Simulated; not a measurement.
Computed with an electronic-structure code on PBE0-D4/def2-TZVP structures; ΔE is electronic, products minus reactants. CCSD(T)/CBS is the MP2 limit (def2-TZVPP, def2-QZVPP) plus CCSD(T) − MP2 in def2-TZVPP, frozen cores. This one scheme is used for every species. Functionals use def2-TZVPP. B3LYP here is the variant with VWN-RPA as its local correlation; programs differ in this. One conformer a species, not always the lowest.

Consider the ligand exchange at the Si–C bond: `B[SiH](C)Cl` + `O[SiH3]` → `B[SiH](Cl)O[SiH3]` + CH₄.

`B[SiH](C)Cl`:

Cartesian coordinates in Å:
```
B 0.415 -1.684 -0.671
Si -0.602 -0.034 -0.177
C 0.221 1.200 0.946
Cl -0.652 0.731 -2.120
H -0.147 -2.670 -1.046
H 1.610 -1.661 -0.720
H -2.015 -0.235 0.239
H 1.241 1.406 0.615
H -0.336 2.139 0.968
H 0.264 0.808 1.967
```

`O[SiH3]`:

```xyz
6

O    -0.490    0.665   -0.979
Si   -0.011   -0.266    0.293
H     0.148    1.272   -1.356
H     1.132   -1.148   -0.072
H    -1.185   -1.090    0.659
H     0.406    0.566    1.456
```

`B[SiH](Cl)O[SiH3]`:

Cartesian coordinates in Å:
```
B -1.607 1.783 0.736
Si -0.813 -0.041 0.572
Cl -2.124 -0.838 -0.828
O 0.702 -0.050 -0.016
Si 1.857 -0.947 -0.764
H -1.264 2.660 0.000
H -2.503 1.992 1.498
H -0.869 -0.939 1.752
H 1.990 -2.267 -0.095
H 1.496 -1.149 -2.189
H 3.136 -0.204 -0.666
```

CH₄:

Z-matrix (Å, degrees):
```
C
H 1 1.090
H 1 1.090 2 109.5
H 1 1.090 2 109.5 3 -120.0
H 1 1.090 2 109.5 3 120.0
```

| level | ΔE (kJ/mol) | difference from CCSD(T)/CBS |
| --- | --- | --- |
| LDA (SPW92) | -107.2 | 14.9 |
| B3LYP-D4 | -127.5 | -5.4 |
| r2SCAN0-D4 | -122.0 | 0.1 |
| BHLYP-D4 | -134.7 | -12.6 |
| CAM-B3LYP-D4 | -129.1 | -7.0 |
| ωB97M-V | -120.1 | 2.0 |
| BLYP | -120.1 | 2.0 |
| r2SCAN | -119.8 | 2.3 |
| PBE0 | -111.3 | 10.8 |
| r2SCANh | -120.2 | 1.9 |
| r2SCAN0 | -120.9 | 1.2 |
| CCSD(T)/def2-SVP | -122.1 | 0.0 |
| HF/def2-TZVPP | -139.2 | -17.1 |
| HF/def2-QZVPP | -140.9 | -18.8 |
| SCS-MP2/def2-QZVPP | -127.0 | -4.9 |
| MP2/CBS(def2) | -122.9 | -0.8 |
| CCSD(T)/CBS | -122.1 | 0 |

Problem. What do rigid-rotor, harmonic-oscillator terms from PBE0-D4/def2-TZVP frequencies (298.15 K, 1 bar) make of the CCSD(T)/CBS value? (Best estimate.)

Solution. The calculation gave: ΔZPE = -0.1 kJ/mol, ΔH = -119.8 kJ/mol, ΔS = -9 J/(mol·K), ΔG = -117.1 kJ/mol. Modes under 50 cm⁻¹ make the entropy rough.

Largest T1 diagnostic among the species: 0.011.

In def2-TZVPP, CCSD(T) changes the Hartree–Fock value by +16.9 kJ/mol (the triples alone add +2.0 kJ/mol) and MP2 changes it by +16.1 kJ/mol. Leaving LDA and LC-ωPBE aside and taking each functional with its dispersion term where it has one, the values, not all of them listed here, spread over 25.2 kJ/mol, from BHLYP-D4 to PBE-D4.

CCSD(T)/CBS has its own doubt, a few kJ/mol and more with outer-core shells, so smaller differences from it don't rank the levels.

Wall times of runs on species here (5 to 11 atoms): PBE-D4/def2-TZVPP single point (4 runs), 0.3 to 3.5 s each on 2 to 4 threads; BHLYP-D4/def2-TZVPP single point (4 runs), 0.25 to 4.3 s each on 2 to 4 threads; B3LYP-D4/def2-TZVPP single point (4 runs), 0.4 to 7 s each on 2 to 4 threads; CCSD(T)/def2-QZVPP single point, 4.8 s on 2 threads; MP2/def2-QZVPP single point (3 runs), 4.3 to 27 s each on 2 to 4 threads; PBE0-D4/def2-TZVP vibrational analysis (4 runs), 1.7 s to 2.7 min each on 2 to 4 threads. The processor was Arm Neoverse V2 (where recorded). Some hosts were shared with other jobs. The program was a development build.
